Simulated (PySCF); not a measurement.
C₃H₅GeNO, SMILES [N]1=C[O][Ge@@H]1[CH]=C.

Geometry: PBE-D3(BJ)/def2-SVP. The structure was generated by enumeration; whether it is a known compound was not checked. Other conformers were not sampled.

Method: PBE-D3(BJ)/def2-SVP (PySCF).

Frequencies are harmonic and unscaled.

| mode | ν (cm⁻¹) | IR (km/mol) | moving atoms (share of kinetic energy) |
|---|---|---|---|
| 1 | 85 | 0.2 | C 40 %, H 24 %, N 22 %, O 11 % |
| 2 | 112 | 1.4 | C 49 %, H 20 %, O 18 %, Ge 13 % |
| 3 | 158 | 0.8 | H 29 %, C 27 %, O 17 %, N 16 %, Ge 11 % |
| 4 | 290 | 0.2 | C 54 %, H 25 %, Ge 14 % |
| 5 | 414 | 20.4 | H 41 %, O 21 %, C 20 %, N 12 % |
| 6 | 442 | 22.0 | O 55 %, Ge 23 %, C 10 % |
| 7 | 493 | 15.1 | N 40 %, C 21 %, H 20 %, Ge 10 %, O 9 % |
| 8 | 508 | 43.7 | H 39 %, C 23 %, N 22 %, Ge 11 % |
| 9 | 564 | 23.0 | H 73 %, C 14 % |
| 10 | 598 | 11.9 | C 48 %, H 35 %, Ge 14 % |
| 11 | 705 | 121.1 | H 86 % |
| 12 | 869 | 15.5 | N 45 %, O 37 %, C 16 % |
| 13 | 951 | 12.1 | H 64 %, C 33 % |
| 14 | 959 | 13.0 | H 72 %, C 28 % |
| 15 | 964 | 4.7 | H 85 %, C 15 % |
| 16 | 992 | 24.2 | H 95 % |
| 17 | 1119 | 121.9 | C 43 %, O 37 %, H 19 % |
| 18 | 1217 | 3.8 | H 72 %, C 27 % |
| 19 | 1243 | 2.6 | H 73 %, C 13 %, N 11 % |
| 20 | 1360 | 15.6 | H 85 %, C 15 % |
| 21 | 1546 | 102.9 | C 57 %, N 37 % |
| 22 | 1609 | 4.8 | C 86 %, H 14 % |
| 23 | 2075 | 129.0 | H 99 % |
| 24 | 3034 | 40.9 | H 92 %, C 8 % |
| 25 | 3055 | 6.8 | H 95 % |
| 26 | 3093 | 3.0 | H 91 %, C 9 % |
| 27 | 3155 | 1.2 | H 89 %, C 11 % |
